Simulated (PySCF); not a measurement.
# Identify the compound

The spectra below were simulated for a compound C₅H₇ClN₂Si.

1H NMR (400 MHz, computed): δ 7.43 (m, 1H), 7.19 (m, 1H), 7.03 (m, 1H), 6.29 (m, 1H), 5.91 (s, 2H), 5.71 (m, 1H).

13C{1H} NMR (computed): δ 153.2 (C), 138.1 (CH), 129.4 (CH), 126.1 (CH2), 124.6 (CH).

No solvent model, no relativistic terms, a single conformation, averaged over atoms made equivalent by symmetry, fast rotation or ring inversion. GFN2-xTB structure; GIAO PBE0/pcSseg-1 shieldings; PySCF 2.14.0 with density-fitted response routines.

Referencing at the same level of theory: TMS for 1H, 13C.

Problem. Choose the structure that fits.
A. C=Cc1cnc(Cl)n1[SiH3]
B. C=C[Si@@H](Cl)n1cccn1
C. C=Nc1ccn([SiH2]Cl)c1
D. C=Cc1c(Cl)ncn1[SiH3]
E. Cc1cnnc([SiH3])c1Cl
F. C=Cc1nccn1[SiH2]Cl

Solution. F. 

- The formula gives 4 degrees of unsaturation (1 ring in the answer).
- 5 carbon signals for 5 carbons: no two carbons are equivalent.
- Carbon types of the structure: 1 × C, 3 × CH, 1 × CH2, leaving 2 H on heteroatoms.
- δC 153.2: substituted aromatic carbon next to a ring nitrogen.
- δC 138.1, 124.6: aromatic CH next to a ring nitrogen.
- δC 129.4: alkene CH; an sp2 carbon of a C=C bond.
- δC 126.1: terminal =CH2 carbon; as expected for a trigonal carbon in a double bond.
- δH 7.19, 5.71: hydrogen on a terminal =CH2 carbon; attached to an sp2 carbon and in the plane of the double bond.

The others: Cc1cnnc([SiH3])c1Cl would give 3 signals for carbon-bound and other non-exchanging H, not 6; C=Cc1c(Cl)ncn1[SiH3] would give 5 signals for carbon-bound and other non-exchanging H, not 6; C=Nc1ccn([SiH2]Cl)c1 has carbons computed at 147.1, 145.7, 130.4, 124.1, 106.4; C=C[Si@@H](Cl)n1cccn1 would give 7 signals for carbon-bound and other non-exchanging H, not 6; C=Cc1cnc(Cl)n1[SiH3] would give 5 signals for carbon-bound and other non-exchanging H, not 6.

Shifts are as computed. Against solution values, carbons near 30 ppm lie about +3 ppm off and those near 130 ppm about +5 ppm. Of 1211 compounds with measured shifts, 218 miss one by over three times the rms of a fit or turn the order of signals round; such compounds aren't used in these exercises. No couplings were computed; multiplicities are counted from neighbouring protons, with m where these are inequivalent, close in shift, in a saturated or five-membered ring or joined by F or P, and br s for small geminal =CH2 splittings.

Time and hardware: 6 timed runs behind this (PBE0/pcSseg-1 NMR shielding; inputs of 16 atoms) took 65 to 94 s of wall time each (median 78 s), on one thread of Arm Neoverse N1 or Intel Xeon at 2.5 GHz. The hosts were shared with other jobs.
